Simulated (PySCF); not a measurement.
# NMR parameters of Zr(NH2)2(OMe)2

Zr(NH2)2(OMe)2, C2H10N2O2Zr, point group C1.

Bonds: Zr1-N2, Zr1-N5, Zr1-O8, Zr1-O13, O8-C9, O13-C14. N2 carries H3, H4; N5 carries H6, H7; C9 carries H10, H11, H12; C14 carries H15, H16, H17.

GIAO calculations in PySCF 2.14.0 with density-fitted response routines on the PBE0-D3(BJ)/def2-SVP structure: isolated species, scalar relativity only through the core potential, equivalent atoms averaged; basis pcSseg-1 (def2-TZVP on Zr).

(1) Give the isotropic shieldings (ppm) with KT2, PBE0.

(2) And the chemical shifts, against references computed in the same way?

(3) Which part of the shielding of O8/O13 depends on the functional?

Results:

(1) 
```csv
atoms,environment,KT2,PBE0
O8/O13,"oxygen bonded to C, Zr",129.9,151.6
N2/N5,"nitrogen bonded to Zr, 2 H",136.5,141.2
C9/C14,"carbon bonded to O, 3 H",119.6,123.2
H10/H11/H12/H15/H16/H17,hydrogen on a carbon bonded to O,26.94,27.23
H3/H4/H6/H7,hydrogen on a nitrogen bonded to Zr,27.55,27.97
HOMO–LUMO gap (eV),–,4.32,6.62
```

(2) 
```
                  atoms  nucleus, reference    KT2   PBE0
                 O8/O13            ¹⁷O, H2O  200.8  183.0
                  N2/N5            ¹⁵N, NH3  127.8  124.5
                 C9/C14            ¹³C, TMS   63.6   61.2
H10/H11/H12/H15/H16/H17             ¹H, TMS   4.23   4.03
            H3/H4/H6/H7             ¹H, TMS   3.63   3.29
```

(3) Diamagnetic: KT2 405, PBE0 405 ppm; paramagnetic: KT2 -275, PBE0 -254 ppm. The diamagnetic part, set mainly by inner electrons, hardly moves; the paramagnetic part goes with low-lying magnetically allowed excitations and carries the spread.

Zr is described by an effective core potential, so it has no shielding of its own here; spin–orbit effects on the atoms bonded to it, which can be large, are absent, and the values of these neighbours are rough. Experimental scales use liquid or dissolved standards, which lie at an offset from isolated NH3 (liquid NH3: subtract about 20 ppm) and H2O (liquid H2O: subtract about 36 ppm).

Wall time of the runs with 17 atoms in the input: PBE0/pcSseg-1 Zr:def2-TZVP NMR shielding, 1.8 min; KT2/pcSseg-1 Zr:def2-TZVP NMR shielding, 1.9 min. They ran on one thread of AMD EPYC. The times give a sense of scale, and aren't a controlled comparison. The hosts were shared, so the times are rough.
